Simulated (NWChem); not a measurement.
```csv
,SMILES,formula,geometry optimised at
A,C=COB(F)F,C2H3BF2O,PBE-D3(BJ)/def2-SVP
B,[Mg]([O][SiH3])[Cl],MgSiH3OCl,PBE-D3(BJ)/def2-SVP
C,C1=CSCS1,C3H4S2,PBE-D3(BJ)/def2-SVP
D,CO[SiH2]N,CH7NOSi,PBE0/def2-SVP
```

Rank by static isotropic polarisability, lowest first, as NWChem gives it at PBE0/6-31+G*. Flexible species stand in one conformer each, which need not be the lowest.

A (40.1 bohr³), D (47.5 bohr³), B (55.2 bohr³), C (68.6 bohr³)
